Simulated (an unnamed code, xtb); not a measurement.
**Isomers of C5H7F3O in order of energy**

9 gas-phase structures of C5H7F3O, from a drawn sample of its isomers (lower ones may exist). Each was relaxed with GFN2-xTB; where two conformers were screened, the lower at r2SCAN-D4/def2-SVP is listed:

A. `O=CCCCC(F)(F)F`, a singlet
B. `FC(F)[C@@H]1CO[C@@H](F)C1`, a singlet
C. `OC1(C(F)(F)F)CCC1`, a singlet
D. `FC(F)(F)[C@@H]1CCCO1`, a singlet
E. `FC[C@@H](F)[C@]1(F)CCO1`, a singlet
F. `FC(F)[C@@H]1CO[C@H](F)C1`, a singlet
G. `C[C@@H]1OC[C@H]1C(F)(F)F`, a singlet
H. `CC1(OC(F)(F)F)CC1`, a singlet
I. `FC(F)O[C@H]1C[C@@H](F)C1`, a singlet

**Question.** Make a reasoned guess at their ranking by r2SCAN-D4/def2-SVP single-point energy.

**Answer.** Calculated order at r2SCAN-D4/def2-SVP: A (0.000), D (0.118), F (0.319), B (0.351), C (0.592), H (0.612), G (0.829), I (1.211), E (1.606) eV. Less than 1 kcal/mol parts F and B; C and H, so the order within those pairs means little.

Energies above the lowest of each column, in eV; the last columns are at B3LYP-D3(BJ)/def2-SVP geometries and were run for some of them only (a dash: not run or not comparable):

| structure | GFN2-xTB | HF/STO-3G | r2SCAN-D4/def2-SVP | B3LYP-D3(BJ)/def2-SVP | CCSD(T)/def2-SVP + ΔMP2/def2-TZVPP |
| --- | --- | --- | --- | --- | --- |
| A | 0.697 | 1.232 | 0.000 | 0.000 | 0.000 |
| D | 0.125 | 0.000 | 0.118 | 0.226 | 0.133 |
| F | 0.000 | 0.369 | 0.319 | 0.365 | 0.221 |
| B | 0.060 | 0.379 | 0.351 | 0.409 | 0.241 |
| C | 0.581 | 1.147 | 0.592 | 0.705 | – |
| H | 0.406 | 1.455 | 0.612 | – | – |
| G | 0.777 | 0.848 | 0.829 | – | – |
| I | 0.658 | 1.257 | 1.211 | – | – |
| E | 1.071 | 1.553 | 1.606 | – | – |

CCSD(T)/def2-SVP + ΔMP2/def2-TZVPP puts A lowest of those it was run on; GFN2-xTB picks F, HF/STO-3G picks D. Some further structures that were screened fall inside this span and aren't listed. Flexible structures stand in one conformer each, not always the lowest. Frequencies (GFN2-xTB) were run for A, B, D, F alone. The ΔMP2 step shifts differences by up to 0.232 eV, which makes them less sure. ΔMP2 is the change of the MP2 energy from the smaller to the larger basis.

Over these structures GFN2-xTB departs from r2SCAN-D4/def2-SVP by 0.267 eV on average once a common shift is removed. The r2SCAN-D4/def2-SVP energy: about 2.3 s on a shared host (unnamed code).

Hardware used for the timed runs behind this: 4 threads of Arm Neoverse V1. The machines were shared, and the unnamed code was a development build.
